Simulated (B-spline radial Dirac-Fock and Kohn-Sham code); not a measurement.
These are calculated numbers from a B-spline atomic structure program; the model is independent-particle rates on relativistic LDA orbitals of the hole state (multipoles up to L = 3, Coulomb Auger matrix elements, transition energies from Dirac-Fock). Free neutral atoms.

Q: Order these holes by natural width, smallest first.
A. Tb M5 (3d5/2)
B. Cf M4 (3d3/2)
C. Fl L3 (2p3/2)
D. Ds M4 (3d3/2)
E. Sb L2 (2p1/2)

A: A (1.10 eV), E (2.76 eV), B (4.55 eV), D (6.34 eV), C (15.8 eV).
